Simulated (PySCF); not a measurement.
# Broadened absorption spectrum of Mo(C5H4Me)2(OH)2

Compound: Mo(C5H4Me)2(OH)2, C₁₂H₁₆MoO₂ (singlet state).
SMILES: `C[c-]12->[Mo+2]3456789([OH])([OH])(<-[cH]([cH]->3[cH]->41)[cH]->52)<-[cH]1[cH]->6[cH]->7[c-]->8(C)[cH]->91`

Theory: TDDFT PBE0/def2-SVPD, vertical, gas phase, core orbitals frozen in the response, def2 core potentials past Kr (PySCF 2.14.0, density-fitted response routines). Isolated species at its PBE0-D3(BJ)/def2-SVP geometry, gas phase. Spin–orbit coupling is left out. Note that the optimisation stopped short of convergence; the values belong to its last geometry.

Each state is given a Gaussian of 0.3 eV full width at half maximum, with ε(max) = 2.175×10⁸ f / Δν̃ (Δν̃ the width in cm⁻¹). The width is an assumption, not a result. The curve ends short of the highest state used, and states not computed would add to its high-energy end.

E (eV), ε (L mol⁻¹ cm⁻¹) and a bar:
```
     2.18          0 
     2.27          2 
     2.36         14 #
     2.46         60 ###
     2.55        134 #######
     2.64        193 ##########
     2.73        197 ##########
     2.82        173 #########
     2.92        158 ########
     3.01        143 #######
     3.10        106 ######
     3.19         57 ###
     3.28         21 #
     3.38          4 
     3.47          1 
     3.56          0 
     3.65          0 
     3.74          0 
     3.84          0 
     3.93          0 
     4.02          4 
     4.11         28 #
     4.20        143 ########
     4.30        571 ##############################
```

(1) Where are the band maxima, and which computed states make them?

(2) Does any computed singlet lie in the visible range?

(3) On this curve, what absorbance would a 10⁻⁵ mol/L sample give at 532 nm over a 1 cm path?

(4) Coming from long wavelengths, where does ε first pass 100 L mol⁻¹ cm⁻¹?

Results:

(1) 461 nm (2.69 eV), ε about 200, made up of S1 (53%) and S2 (36%) (ε in L mol⁻¹ cm⁻¹; maxima over ε = 5, shares over 10%). At its high-energy end, 4.30 eV, the curve is still rising (ε about 570, from S5, S6 and S7). The states used: S1 2.63 eV (f 0.0013); S2 2.71 eV (f 0.0008); S3 2.91 eV (f 0.0010); S4 3.07 eV (f 0.0008); S5 4.43 eV (f 0.0064); S6 4.56 eV (f 0.0077); S7 4.62 eV (f 0.027); S8 4.69 eV (f 0.029); S9 4.80 eV (f 0.0045); S10 4.90 eV (f 0.0072).

(2) 4 computed singlets (S1 to S4) lie in the visible range (380 to 750 nm), the largest f among them at 471 nm, f = 0.0013; light of that wavelength is blue, and its complementary colour is yellow; a Tamm–Dancoff triplet lies at 606 nm, without intensity as long as spin–orbit coupling is left out.

(3) 532 nm is 2.331 eV, where ε is about 8.4 L mol⁻¹ cm⁻¹, so A = ε c l ≈ 8.4e-05 (Beer–Lambert, with the gas-phase spectrum and the assumed width).

(4) At about 494 nm (2.51 eV), 0.12 eV below S1.

Run time: the TDDFT PBE0/def2-SVPD run behind this (31 atoms in its input) took 11 min of wall time on 2 threads of Intel Xeon at 2.5 GHz, with a peak memory of 3.6 GiB. The host was shared with other jobs.
